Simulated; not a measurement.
Species: Am XII. Configuration: [Hg] 6p2 6d2 (not the ground configuration).

Method: Dirac Kohn-Sham, PBEsol, spin-unpolarised, spherical densities, finite nucleus; open shells fill j = l - 1/2 first; Fermi nuclear charge, rms radius 5.9048 fm; computed with a radial shooting solver on a logarithmic mesh with Libxc functionals.

Energy parts (eV):
total: -828748.16
kinetic: 1031799.48
electron-nucleus: -2138618.60
Hartree: 291486.92
exchange-correlation: -13415.97

Orbitals (lengths in bohr, moments of r in powers of bohr; <r^-3> diverges for s and p1/2; r(max) is where P^2 peaks; r(90%) holds 90 % of the orbital's charge):
| orbital | occ. | eigenvalue (eV) | r(max) | r(90%) | <r^-3> | <1/r> |
|---|---|---|---|---|---|---|
| 1s1/2 | 2 | -125230.7 | 0.007667 | 0.0242 | - | 129.7 |
| 2s1/2 | 2 | -23835.91 | 0.04624 | 0.0854 | - | 33.05 |
| 2p1/2 | 2 | -23047.20 | 0.03266 | 0.0737 | - | 33.06 |
| 2p3/2 | 4 | -18555.83 | 0.04199 | 0.0878 | 39720 | 23.65 |
| 3s1/2 | 2 | -6225.042 | 0.1307 | 0.207 | - | 11.99 |
| 3p1/2 | 2 | -5858.857 | 0.1207 | 0.199 | - | 11.91 |
| 3p3/2 | 4 | -4815.323 | 0.1391 | 0.226 | 9990 | 9.415 |
| 3d3/2 | 4 | -4230.218 | 0.1067 | 0.201 | 1784 | 9.319 |
| 3d5/2 | 6 | -4022.304 | 0.1116 | 0.209 | 1346 | 8.833 |
| 4s1/2 | 2 | -1757.643 | 0.2903 | 0.435 | - | 5.149 |
| 4p1/2 | 2 | -1589.735 | 0.2857 | 0.437 | - | 5.044 |
| 4p3/2 | 4 | -1312.645 | 0.3211 | 0.489 | 2689 | 4.186 |
| 4d3/2 | 4 | -1044.179 | 0.3083 | 0.494 | 454.1 | 4.011 |
| 4d5/2 | 6 | -993.6934 | 0.3183 | 0.509 | 333.2 | 3.840 |
| 4f5/2 | 6 | -640.6091 | 0.2682 | 0.510 | 84.14 | 3.589 |
| 4f7/2 | 8 | -627.0471 | 0.2726 | 0.518 | 78.42 | 3.525 |
| 5s1/2 | 2 | -540.3394 | 0.5961 | 0.876 | - | 2.329 |
| 5p1/2 | 2 | -472.6471 | 0.6103 | 0.911 | - | 2.224 |
| 5p3/2 | 4 | -402.2797 | 0.6805 | 1.01 | 685.9 | 1.911 |
| 5d3/2 | 4 | -300.9551 | 0.7239 | 1.12 | 101.0 | 1.716 |
| 5d5/2 | 6 | -289.8687 | 0.7454 | 1.15 | 73.74 | 1.656 |
| 6s1/2 | 2 | -211.9797 | 1.184 | 1.70 | - | 1.119 |
| 6p1/2 | 2 | -187.3287 | 1.250 | 1.81 | - | 1.047 |
| 6p3/2 | 0 | -168.5173 | 1.380 | 1.98 | 187.0 | 0.9327 |
| 6d3/2 | 2 | -132.8934 | 1.563 | 2.26 | 26.43 | 0.8157 |
| 6d5/2 | 0 | -129.9731 | 1.601 | 2.31 | 19.63 | 0.7960 |

The highest occupied level is 6d3/2 at -132.89 eV. The configuration is held as typed, so some empty levels lie below it. The electron density at the nucleus is 7.873e+06 e/bohr^3.

The run behind this needed 0.26 s (wall time) on one thread (processor not recorded).
